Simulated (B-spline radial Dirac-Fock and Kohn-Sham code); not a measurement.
# Energy-loss ionisation edge N5 (4d5/2) of Au

System: neutral gold in the configuration 1s2 2s2 2p6 3s2 3p6 3d10 4s2 4p6 4d10 4f14 5s2 5p6 5d10 6s1. Level of theory: the first Born approximation with generalised oscillator strengths from a Dirac-Hartree-Slater potential (longitudinal and transverse terms; continuum final states only, so no white lines or fine structure); a radial finite-basis atomic code. The edge is taken at 335.1 eV (tabulated value).

Generalised oscillator strength df/dE of the whole subshell in 10⁻³ per eV, against momentum transfer:

```
q (1/a₀)  1 eV above  40 eV above  125 eV above  300 eV above
  0.0400        1.77         1.65          2.76          3.53
  0.0695        1.77         1.65          2.76          3.54
   0.121        1.78         1.66          2.76          3.54
   0.210        1.79         1.66          2.77          3.55
   0.365        1.81         1.69          2.79          3.59
   0.634        1.87         1.76          2.84          3.71
    1.10        2.03         1.99          3.00          4.05
    1.91        2.22         2.60          3.31          4.87
    3.33        1.82         3.29          3.51          5.87
    5.78       0.657         1.63          2.11          3.70
    10.0      0.0965        0.196         0.255         0.535
    17.5     0.00443       0.0195        0.0283        0.0421
    30.3    0.000178     0.000348      0.000460      0.000636
```

As q goes to zero the values tend to the optical oscillator strength. At 300 eV above the edge the largest value on this grid is at q = 3.33 per a₀; a free electron at rest would take up the loss of 635 eV at q = 6.83 per a₀, where the Bethe ridge forms once the loss is well above the edge energy.

Values without a named source are computed, but for edge energies of neutral atoms, which are taken from tables.
